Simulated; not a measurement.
# Which method gave which barrier?

Saddle point of CH$_{4}$BClF$_{2}$, singlet (CH₃BF₂ ([CH3][B]([F])[F]) + HCl → BClF₂ ([F][B]([F])[Cl]) + CH₄; bonds formed: B1–Cl6, C2–H5; bonds broken: B1–C2, H5–Cl6), PBE0-D4/def2-TZVP structure:

B1  (-0.442, -0.699, 0.252)
C2  (0.056, 0.865, -0.270)
F3  (-1.108, -1.346, -0.700)
F4  (-0.918, -0.674, 1.493)
H5  (0.916, -0.203, -0.017)
Cl6  (1.489, -1.614, 0.366)
H7  (0.576, 1.513, 0.435)
H8  (0.427, 0.986, -1.287)
H9  (-0.996, 1.172, -0.273)
(Å)

Computed with an electronic-structure code (basis: def2-TZVPP, with def2-QZVPP for the basis limit); correlated methods freeze the cores. Extrapolation: Hartree–Fock as exp(−7.88 √X), correlation as X^−2.97. Four methods, as single points on the PBE0-D4 structures, gave these electronic barriers from the start structure: 1.219, 1.411, 1.742, 2.346 eV.

Task: The methods were, in alphabetical order, BHLYP-D4, BLYP-D4, HF, r2SCAN-D4. Which gave which? (A judgement: the text doesn't fix the answer.)

Result: By the calculation: r2SCAN-D4 1.219; BLYP-D4 1.411; BHLYP-D4 1.742; HF 2.346 eV. For comparison, CCSD(T) at an estimated basis limit (MP2 extrapolated from triple and quadruple zeta, plus CCSD(T) − MP2 in triple zeta) gives 1.563 eV.

The T1 diagnostic stays at or below 0.012. The start structure is not quite a true minimum (one mode of 57i cm⁻¹). The end structure is not quite a true minimum (one mode of 55i cm⁻¹).

Hydrogen chloride, the by-product of chloride precursors, can attack films and sites by steps of this kind.

Labels in which every atom is bracketed show which atoms are joined, not bond orders.

For scale, one of the runs: CCSD(T)/def2-TZVPP, 222 basis functions, launched by `dft run in.yaml --threads 4 --pin off --events-out ev --progress --plain --max-ram 9574MiB`. Hardware: 4 CPU threads of an Intel Xeon, shared host. Wall time 81 s; peak host memory 3.7 GiB.
